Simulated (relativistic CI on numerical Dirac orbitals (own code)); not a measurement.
**Cf¹⁷⁺: computed level list**

Method of calculation: Dirac-Coulomb-Breit CI, orbitals from a KLI potential per configuration, model QED, unscaled Slater integrals (own radial code, finite nucleus).

Configuration list (outside the closed core [Xe] 4f14): 5d10 5f 6s2, 5d10 6s2 6p, 5d10 5f3, 5d10 5f 6s 6p, 5d10 5f2 6s, 5d10 6s 6p2, 5d10 5f2 6p, 5d10 5f 6s 6d, 5d10 6s2 5g, 5d10 6s2 6d, 5d9 5f2 6s2, 5d10 5f 6s 6f, 5d10 5f2 6d, 5d10 5f 6p2, 5d10 6p3, 5d10 5g 6p2, 5d10 6p2 6d, 5d10 6s 6p 6d, 5d10 6p 6d2, 5d10 5f 6d2, 5d10 5g 6d2, 5d10 6d3. Double excitations out of closed p, d and f shells are left out; levels of such configurations are missing from the list, as are those of other unlisted configurations, and high levels can miss mixing partners. Some configurations lack a partner that the ground configuration has and come out too high, among them 5d9 5f2 6s2.

The lowest level is 5d10 5f 6s2 2F°_5/2, with 99 % of that term; Hund's rules for 5d10 5f 6s2 give 2F° with J = 5/2, in agreement.

```tsv
No.	Configuration	Term	J	E (eV)	%	jj configuration (%)
1	5d10 5f 6s2	2F°	5/2	0.0000	99	5f5/2 (99)
2	5d10 6s2 6p	2P°	1/2	2.2303	99	6p1/2 (99)
3	5d10 5f 6s2	2F°	7/2	2.4988	99	5f7/2 (99)
4	5f2(3H) 6s	4H	7/2	24.0251	89	5f5/2^2 6s (95)
5	5f2(3H) 6s	4H	9/2	24.7776	72	5f5/2^2 6s (80)
6	5f2(3F) 6s	4F	3/2	25.0691	77	5f5/2^2 6s (78)
7	5d10 5f 6s 6p	4G	5/2	25.0883	35	5f5/2 6s 6p1/2 (66)
8	5f2(3F) 6s	4F	5/2	26.0793	43	5f5/2^2 6s (43)
9	5f2(3H) 6s	4H	11/2	26.5075	94	5f5/2 5f7/2 6s (93)
10	5f2(3F) 6s	4F	7/2	26.6385	54	5f5/2 5f7/2 6s (67)
11	5f2(3F) 6s	4F	9/2	26.8819	35	5f5/2 5f7/2 6s (86)
12	5d10 5f 6s 6p	4G	7/2	27.7796	37	5f5/2 6s 6p1/2 (69)
13	5f2(1G) 6s	2G	7/2	28.0290	44	5f5/2 5f7/2 6s (70)
14	5f2(3H) 6s	4H	13/2	28.0321	93	5f7/2^2 6s (63)
15	5f2(3H) 6s	2H	9/2	28.1143	75	5f5/2 5f7/2 6s (83)
16	5f2(3F) 6s	4F	5/2	28.1770	30	5f5/2 5f7/2 6s (59)
17	5d10 5f 6s 6p	4F	3/2	28.4324	46	5f5/2 6s 6p1/2 (80)
18	5f2(3P) 6s	4P	1/2	28.7939	69	5f5/2^2 6s (66)
19	5d10 5f 6s 6p	4D	7/2	29.0054	38	5f7/2 6s 6p1/2 (78)
20	5f2(3F) 6s	2F	5/2	29.0593	33	5f5/2 6s 6p1/2 (44)
21	5d10 6s2 6p	2P°	3/2	29.6779	99	6p3/2 (99)
22	5f2(3F) 6s	4F	9/2	29.8516	47	5f7/2^2 6s (85)
23	5f2(3P) 6s	4P	5/2	29.9966	53	5f5/2 5f7/2 6s (95)
24	5f2(3P) 6s	4P	3/2	30.0325	73	5f5/2 5f7/2 6s (87)
25	5f2(3H) 6s	2H	11/2	30.0510	67	5f5/2 5f7/2 6s (74)
26	5f2(1D) 6s	2D	3/2	30.9382	48	5f5/2 5f7/2 6s (65)
27	5d10 5f 6s 6p	4G	9/2	31.1936	29	5f7/2 6s 6p1/2 (76)
28	5f2(3F) 6s	2F	7/2	31.4543	77	5f7/2^2 6s (88)
29	5f2(1I) 6s	2I	13/2	31.4576	93	5f5/2 5f7/2 6s (63)
30	5d10 5f 6s 6p	2F	5/2	31.5726	39	5f7/2 6s 6p1/2 (80)
31	5f2(1I) 6s	2I	11/2	31.8062	69	5f7/2^2 6s (66)
32	5f2(3P) 6s	2P	1/2	31.9970	36	5f5/2 5f7/2 6s (61)
33	5d10 5f 6s 6p	2G	7/2	32.0420	48	5f7/2 6s 6p1/2 (86)
34	5f2(1D) 6s	2D	5/2	32.6104	51	5f7/2^2 6s (94)
35	5f2(3P) 6s	2P	1/2	33.1034	56	6s 6p1/2^2 (40)
36	5f2(3P) 6s	2P	3/2	34.1188	80	5f7/2^2 6s (72)
37	5f2(1S) 6s	2S	1/2	38.2752	84	5f7/2^2 6s (75)
38	5d10 5f3	4I°	9/2	50.2107	75	5f5/2^3 (86)
39	5d10 5f3	4I°	11/2	52.1195	92	5f5/2^2 5f7/2 (95)
40	5d10 5f3	4F°	3/2	52.1305	36	5f5/2^3 (78)
41	5d10 5f 6s 6p	4F	7/2	52.6870	44	5f5/2 6s 6p3/2 (97)
42	5d10 5f 6s 6p	4F	5/2	52.9546	46	5f5/2 6s 6p3/2 (98)
43	5d10 5f3	2G°	9/2	53.5450	31	5f5/2^2 5f7/2 (82)
44	5d10 5f3	4I°	13/2	53.5805	84	5f5/2^2 5f7/2 (50)
45	5d10 5f3	4G°	5/2	53.5825	43	5f5/2^3 (66)
```

Energies count from the lowest computed level; ° marks odd parity. Percentages are summed over parent terms; the parents shown are those of the largest component, closed shells are left out there. Filled j subshells are mostly left out of the jj labels.

The mean weight of the leading LS term, summed over parents, in these 45 levels is 61 %, and that of the leading jj configuration (from the same eigenvectors) 77 %, so jj coupling describes them better and the LS labels are nominal.

At this charge transitions that keep the count of f electrons are usually good to a few per cent. Terms inside the open d or f shell come out 10 to 20 % too wide with unscaled integrals. Levels that differ in their count of f electrons can be misplaced by several ten thousand cm⁻¹, since the correlation energy of f electrons is missing or only estimated; rates across such gaps can be off by orders of magnitude.

LS names give the leading component of a level, which can be under half, so a name can repeat, a term be missing and a line seem to break the LS rules.

Time and hardware: the run behind this took 3.7 s (wall time) on one thread of Arm Neoverse N1. The host was shared with other jobs.
